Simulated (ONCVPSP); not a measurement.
**What one change does to a pseudopotential (californium (Cf), ONCV)**

Cf (Z = 98), optimised norm-conserving Vanderbilt (ONCV), made with ONCVPSP 4.0.1 (PBE, scalar-relativistic). Core [Xe] 4f14 5d10, reference 5f9 6s2 6p6 (charge +3). Waves: 6s: rc 1.55 bohr, ncon 3, nbas 6, qcut 4.8 1/bohr, 2 projectors, debl 0.7 Ha; 6p: rc 1.70 bohr, ncon 5, nbas 9, qcut 4.3 1/bohr, 2 projectors, debl 3.8 Ha; d scattering state at 0.03 Ha: rc 1.50 bohr, ncon 4, nbas 7, qcut 6.5 1/bohr, 3 projectors, debl 3.5 Ha; 5f: rc 1.50 bohr, ncon 3, nbas 8, qcut 9.6 1/bohr, 1 projector. Local part: polynomial inside 1.10 bohr (lpopt 5, dvloc0 0 Ha). Core correction: none.

In the s channel the program set the typed energies aside and used -3.116, 0.250 Ha. In the d channel the program set the typed energies aside and used 0.050, 3.550, 7.050 Ha.

All-electron outer shells of the reference configuration (PBE, scalar-relativistic, ld1.x):

| shell | level (eV) | outermost node (bohr) | outermost maximum (bohr) |
| --- | --- | --- | --- |
| 6p | -51.42 | 0.79 | 1.42 |
| 5f | -32.86 | 0.38 | 0.86 |

Change: local potential polynomial inside 1.10 bohr (lpopt 5, dvloc0 4.5 Ha).

Cutoffs: the cutoffs (Ha) at which the residual kinetic energy of the hardest occupied pseudo-wave falls to 1 and 0.1 mHa per electron; they do not see the model core or the augmentation charge, which bear on the density cutoff. Errors are all-electron minus pseudo energies relative to the spin-unpolarised reference configuration.

Question: How do hardness, ghosts and transferability respond?

Answer: The potential gets neither clearly harder nor softer (76 Ha and 91 Ha → 76 Ha and 91 Ha); both files keep a bound ghost (d, s); the lowest positive-energy flag moves from p at 9.9 eV to p at 76.2 eV; the errors of the 4 common tests hardly move; the range in which the s phases agree widens (upper end 3.8 → at the end of the scan); the range in which the p phases agree widens (upper end 0.3 → 2.7).

| quantity | base | changed |
| --- | --- | --- |
| cutoff, loose | 76 Ha | 76 Ha |
| cutoff, tight | 91 Ha | 91 Ha |
| bound ghosts | s, d | s, d |
| GHOST(+) flags under 300 eV | p at 9.9 eV, d at 174.1 eV | p at 76.2 eV |
| error for 5f10 6s2 6p6 7s2, meV [ΔE -44.42 eV] | -30 | -32 |
| error for 5f10 6s2 6p6 7s1, meV [ΔE -37.82 eV] | -32 | -33 |
| error for 5f10 6s2 6p6, meV [ΔE -25.49 eV] | -33 | -34 |
| error for 5f10 6s2 6p5 7s2, meV [ΔE -15.36 eV] | -74 | -78 |
| s: phases at 1.57 bohr within 0.05 rad from the reference energy up to (Ha; the scan ends near 5) | 3.8 | to the end of the scan |
| p: phases at 1.72 bohr within 0.05 rad from the reference energy up to (Ha; the scan ends near 5) | 0.3 | 2.7 |
| d: phases at 1.52 bohr within 0.05 rad from the reference energy up to (Ha; the scan ends near 5) | to the end of the scan | to the end of the scan |
| f: phases at 1.52 bohr within 0.05 rad from the reference energy up to (Ha; the scan ends near 5) | 1.2 | 1.2 |

 A true bound ghost makes a file unfit for plane-wave use even where its test errors are small: the radial tests pick states by their node count and pass the ghost by.

Time and hardware: two timed runs behind this needed 4.4 s of wall time each, on one thread (processor not recorded).
